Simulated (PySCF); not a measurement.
Vertical excitations of a molecule C2H6F2OSi from TDDFT-PBE/def2-SVPD run with PySCF, as energy in eV (oscillator strength): 7.00 (0.000), 7.44 (0.006), 7.55 (0.020), 7.58 (0.010), 7.58 (0.002), 7.90 (0.004), 7.95 (0.008), 8.04 (0.173), 8.07 (0.003), 8.15 (0.027). Lowest triplet (TDA): 6.97 eV. Geometry optimised at B3LYP-D3(BJ)/def2-SVP. One conformer was computed; it need not be the lowest.

**Question.** Which molecule gave these data?
A) COC(F)(F)[SiH3]
B) CO[SiH2]C(F)F
C) OC[C@@H](F)[SiH2]F
D) FC(F)CO[SiH3]

**Answer.** A, COC(F)(F)[SiH3]
